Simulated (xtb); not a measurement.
xtb input (GFN2-xTB):

```bash
xtb mol.xyz --gfn 2 --sp --chrg 0 --uhf 1
```
mol.xyz:
```
4

Ta     0.00016980    -0.00005921    -0.00003763
O      1.58984122    -0.55440596    -0.35233883
F     -0.60913645    -0.47060673     1.72821100
F     -0.80543297     0.96389229    -1.41471571
```

Output:

```
-----------------------------------------------------------
     |                   =====================                   |
     |                           x T B                           |
     |                   =====================                   |
     |                         S. Grimme                         |
     |          Mulliken Center for Theoretical Chemistry        |
     |                    University of Bonn                     |
      -----------------------------------------------------------

   xtb is free software: you can redistribute it and/or modify it under
   the terms of the GNU Lesser General Public License as published by
   the Free Software Foundation, either version 3 of the License, or
   (at your option) any later version.

   xtb is distributed in the hope that it will be useful,
   but WITHOUT ANY WARRANTY; without even the implied warranty of
   MERCHANTABILITY or FITNESS FOR A PARTICULAR PURPOSE.  See the
   GNU Lesser General Public License for more details.

   Cite this work as:
   * C. Bannwarth, E. Caldeweyher, S. Ehlert, A. Hansen, P. Pracht,
     J. Seibert, S. Spicher, S. Grimme, WIREs Comput. Mol. Sci., 2020, 11,
     e01493. DOI: 10.1002/wcms.1493

   for GFN2-xTB:
   * C. Bannwarth, S. Ehlert and S. Grimme., J. Chem. Theory Comput., 2019,
     15, 1652-1671. DOI: 10.1021/acs.jctc.8b01176
   for GFN1-xTB:
   * S. Grimme, C. Bannwarth, P. Shushkov, J. Chem. Theory Comput., 2017,
     13, 1989-2009. DOI: 10.1021/acs.jctc.7b00118
   for GFN0-xTB:
   * P. Pracht, E. Caldeweyher, S. Ehlert, S. Grimme, ChemRxiv, 2019, preprint.
     DOI: 10.26434/chemrxiv.8326202.v1
   for GFN-FF:
   * S. Spicher and S. Grimme, Angew. Chem. Int. Ed., 2020, 59, 15665-15673.
     DOI: 10.1002/anie.202004239

   for ALPB and GBSA implicit solvation:
   * S. Ehlert, M. Stahn, S. Spicher, S. Grimme, J. Chem. Theory Comput.,
     2021, 17, 4250-4261. DOI: 10.1021/acs.jctc.1c00471

   for ddCOSMO and CPCM-X implicit solvation:
   * M. Stahn, S. Ehlert, S. Grimme, J. Phys. Chem. A,
     2023, XX, XXXX-XXXX. DOI: 10.1021/acs.jpca.3c04382

   for DFT-D4:
   * E. Caldeweyher, C. Bannwarth and S. Grimme, J. Chem. Phys., 2017,
     147, 034112. DOI: 10.1063/1.4993215
   * E. Caldeweyher, S. Ehlert, A. Hansen, H. Neugebauer, S. Spicher,
     C. Bannwarth and S. Grimme, J. Chem. Phys., 2019, 150, 154122.
     DOI: 10.1063/1.5090222
   * E. Caldeweyher, J.-M. Mewes, S. Ehlert and S. Grimme, Phys. Chem. Chem. Phys.
     2020, 22, 8499-8512. DOI: 10.1039/D0CP00502A

   for sTDA-xTB:
   * S. Grimme and C. Bannwarth, J. Chem. Phys., 2016, 145, 054103.
     DOI: 10.1063/1.4959605

   in the mass-spec context:
   * V. Asgeirsson, C. Bauer and S. Grimme, Chem. Sci., 2017, 8, 4879.
[...]
        18                         -0.0495199              -1.3475
       ...                                ...                  ...
        21                          0.5806708              15.8009
      -------------------------------------------------------------
                  HL-Gap            0.0855076 Eh            2.3268 eV
             Fermi-level           -0.4210358 Eh          -11.4570 eV

 SCC (total)                   0 d,  0 h,  0 min,  0.003 sec
 SCC setup                      ...        0 min,  0.000 sec (  2.347%)
 Dispersion                     ...        0 min,  0.000 sec (  0.710%)
 classical contributions        ...        0 min,  0.000 sec (  0.406%)
 integral evaluation            ...        0 min,  0.000 sec ( 17.128%)
 iterations                     ...        0 min,  0.001 sec ( 52.464%)
 molecular gradient             ...        0 min,  0.001 sec ( 24.419%)
 printout                       ...        0 min,  0.000 sec (  2.224%)

         :::::::::::::::::::::::::::::::::::::::::::::::::::::
         ::                     SUMMARY                     ::
         :::::::::::::::::::::::::::::::::::::::::::::::::::::
         :: total energy             -15.579215289241 Eh    ::
         :: gradient norm              0.021465701370 Eh/a0 ::
         :: HOMO-LUMO gap              2.326779922386 eV    ::
         ::.................................................::
         :: SCC energy               -15.603562859473 Eh    ::
         :: -> isotropic ES            0.078224907269 Eh    ::
         :: -> anisotropic ES          0.002240382052 Eh    ::
         :: -> anisotropic XC         -0.002510563819 Eh    ::
         :: -> dispersion             -0.001726764273 Eh    ::
         :: repulsion energy           0.024347570231 Eh    ::
         :: add. restraining           0.000000000000 Eh    ::
         :: total charge              -0.000000000000 e     ::
         :::::::::::::::::::::::::::::::::::::::::::::::::::::

           -------------------------------------------------
          |                Property Printout                |
           -------------------------------------------------

    * Orbital Energies and Occupations

         #    Occupation            Energy/Eh            Energy/eV
      -------------------------------------------------------------
         1        2.0000           -0.8636334             -23.5007
         2        2.0000           -0.8484718             -23.0881
         3        2.0000           -0.7106176             -19.3369
         4        2.0000           -0.5596714             -15.2294
         5        2.0000           -0.5377600             -14.6332
         6        2.0000           -0.5337631             -14.5244
         7        2.0000           -0.5313709             -14.4593
         8        2.0000           -0.5291361             -14.3985
         9        2.0000           -0.5252213             -14.2920
        10        2.0000           -0.4898567             -13.3297
Note: The following floating-point exceptions are signalling: IEEE_DENORMAL
normal termination of xtb
        11        2.0000           -0.4896159             -13.3231
        12        2.0000           -0.4831368             -13.1468
        13        1.0000           -0.4288380             -11.6693 (HOMO)
        14                         -0.3433304              -9.3425 (LUMO)
        15                         -0.3108480              -8.4586
        16                         -0.2248774              -6.1192
        17                         -0.2214582              -6.0262
        18                         -0.0495199              -1.3475
        19                         -0.0377678              -1.0277
        20                          0.4584776              12.4758
        21                          0.5806708              15.8009
      -------------------------------------------------------------
                  HL-Gap            0.0855076 Eh            2.3268 eV
             Fermi-level           -0.4210358 Eh          -11.4570 eV

     #   Z          covCN         q      C6AA      α(0)
     1  73 Ta       2.040     1.176   397.074    48.359
     2   8 O        0.722    -0.440    22.547     6.363
     3   9 F        0.659    -0.368    13.151     4.280
     4   9 F        0.659    -0.368    13.151     4.280

 Mol. C6AA /au·bohr⁶  :        961.733016
 Mol. C8AA /au·bohr⁸  :      97414.749051
 Mol. α(0) /au        :         63.282505

Wiberg/Mayer (AO) data.
largest (>0.10) Wiberg bond orders for each atom

 ---------------------------------------------------------------------------
     #   Z sym  total        # sym  WBO       # sym  WBO       # sym  WBO
 ---------------------------------------------------------------------------
     1  73 Ta   4.231 --     2 O    2.218     4 F    1.007     3 F    1.007
     2   8 O    2.371 --     1 Ta   2.218
     3   9 F    1.119 --     1 Ta   1.007
     4   9 F    1.119 --     1 Ta   1.007
 ---------------------------------------------------------------------------

Topologies differ in total number of bonds
Writing topology from bond orders to xtbtopo.mol

molecular dipole:
                 x           y           z       tot (Debye)
 q only:       -0.336       0.117       0.074
   full:       -1.345       0.469       0.298       3.699
molecular quadrupole (traceless):
                xx          xy          yy          xz          yz          zz
 q only:       -0.933       3.041       4.036       1.148       3.834      -3.103
  q+dip:       -1.049       3.233       4.268       1.230       4.018      -3.220
   full:       -1.393       3.268       4.186       1.303       3.719      -2.794

           -------------------------------------------------
          | TOTAL ENERGY              -15.579215289241 Eh   |
          | GRADIENT NORM               0.021465701370 Eh/α |
          | HOMO-LUMO GAP               2.326779922386 eV   |
           -------------------------------------------------

------------------------------------------------------------------------
------------------------------------------------------------------------
 total:
 SCF:
```
